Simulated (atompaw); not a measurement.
**Np: PAW (atompaw) pseudisation with PBE, scalar-relativistic reference atom.**

neptunium, PAW, made with atompaw 4.2.0.5 (PBE, scalar-relativistic). Core [Xe] 4f14 5d10, reference 5f3.5 6s2 6p6 6d1.5 7s2 7p0. Waves: 6s (bound): rc 2.60 bohr; 7s (bound): rc 2.65 bohr; 6p (bound): rc 2.15 bohr; 7p (bound, empty): rc 2.65 bohr; 6d (bound): rc 2.65 bohr; 6d channel at 4.5 Ry: rc 2.65 bohr; 5f (bound): rc 2.65 bohr; 5f channel at 1.15 Ry: rc 2.65 bohr. Local part: bessel scheme, radius 1.95 bohr. Core correction: smooth core density matched at 2.60 bohr. Augmentation charge: sinc compensation charge, radius 2.00 bohr; PAW radius 2.65 bohr; waves and projectors: custom polynom2 7 10 vanderbiltortho.

Q: Does the generator finish with these settings?

A: Yes, a potential is produced.

Q: Estimate the cutoffs (Ry, on a coarse ladder) from which the occupation-weighted sum of valence levels, in a spherical-Bessel basis at the reference potential, stays within 10 and 1 mRy of its value at 400 Ry.

A: 35 Ry and 70 Ry.

Q: Does the potential have ghost states?

A: No extra level below or beside the all-electron valence levels (s, p, d, f tested).

Q: Is the overlap operator S = 1 + Σ q|β⟩⟨β| positive definite (Bessel basis up to 400 Ry)?

A: Yes: its lowest eigenvalue is 0.34 (p channel).

Q: Which valence shell sets the plane-wave cutoff?

A: 5f: its level needs 45 Ry to come within 1 mRy, against 30 Ry for 6s.

Run time: the atompaw run behind this took 26 s (wall time) on one thread (processor not recorded).
